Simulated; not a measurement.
Rn2+, configuration [Hg] 6p4.

All-electron calculation, scalar-relativistic Kohn-Sham, r2SCAN, spin-polarised, spherical densities, finite nucleus; open shells are filled with parallel spins first (spin-orbit coupling, left out, can overturn this in heavy ions); meta-GGA in the generalised Kohn-Sham scheme; Fermi nuclear charge, rms radius 5.6915 fm. Program: a radial shooting solver on a logarithmic mesh with Libxc functionals.

Energy parts (eV):
part                       energy
total                  -640802.13
kinetic                 734334.32
electron-nucleus      -1605624.65
Hartree                 241902.46
exchange-correlation    -11414.26

Orbitals (lengths in bohr, moments of r in powers of bohr; r(max) is where P^2 peaks):
orbital  occ.  eigenvalue (eV)      <r>    r(max)       <r^4>
1s up       1        -98689.17  0.01504  0.009126   2.787e-07
1s down     1        -98689.09  0.01504  0.009126   2.787e-07
2s up       1        -18020.85  0.06324   0.05340  0.00003937
2s down     1        -18020.84  0.06324   0.05340  0.00003937
2p up       3        -15286.05  0.05800   0.04490  0.00003380
2p down     3        -15286.00  0.05800   0.04490  0.00003380
3s up       1        -4447.931   0.1630    0.1506    0.001397
3s down     1        -4447.906   0.1630    0.1506    0.001397
3p up       3        -3671.517   0.1659    0.1518    0.001598
3p down     3        -3671.482   0.1659    0.1518    0.001598
3d up       5        -2924.794   0.1506    0.1240    0.001231
3d down     5        -2924.758   0.1506    0.1240    0.001231
4s up       1        -1083.464   0.3565    0.3374     0.02948
4s down     1        -1083.394   0.3565    0.3374     0.02948
4p up       3        -828.2338   0.3813    0.3574     0.03995
4p down     3        -828.1629   0.3812    0.3574     0.03994
4d up       5        -546.0317   0.3986    0.3621     0.05221
4d down     5        -545.9503   0.3985    0.3621     0.05218
4f up       7        -239.0198   0.4073    0.3216     0.07210
4f down     7        -238.9278   0.4072    0.3216     0.07205
5s up       1        -225.1059   0.7709    0.7207      0.6270
5s down     1        -224.8965   0.7713    0.7209      0.6280
5p up       3        -150.6666   0.8713    0.8005       1.062
5p down     3        -150.5308   0.8714    0.8009       1.058
5d up       5         -67.2904    1.075    0.9333       2.799
5d down     5         -67.0294    1.069    0.9331       2.700
6s up       1         -41.9683    1.825     1.642       20.15
6s down     1         -40.0845    1.808     1.627       19.59
6p up       3         -26.1085    2.232     1.984       45.83
6p down     1         -24.0077    2.246     1.978       48.25

The highest occupied level is 6p down at -24.008 eV. The spin density at the nucleus is -20.45 e/bohr^3 (1s -1.93, 2s 0.89, 3s 1.26, 4s 1.20, 5s 5.12, 6s -27.01). Spin moment in Bohr magnetons: 2. For comparison, the ionisation energy in NIST's Atomic Spectra Database is 29 eV (semi-empirical). In exact Kohn-Sham theory the highest level is minus the ionisation energy, but local and semilocal functionals leave it too shallow, through self-interaction and a potential that decays too fast; potentials with the right tail come closer. The electron density at the nucleus is 4.092e+06 e/bohr^3 (large components only). Summed over all electrons, <r^2> = 55.82 bohr^2, which gives a Langevin (diamagnetic) susceptibility term of -44.2 x 10^-6 cm^3/mol.

Time and hardware: the run behind this needed 0.26 s of wall time on one thread (processor not recorded).
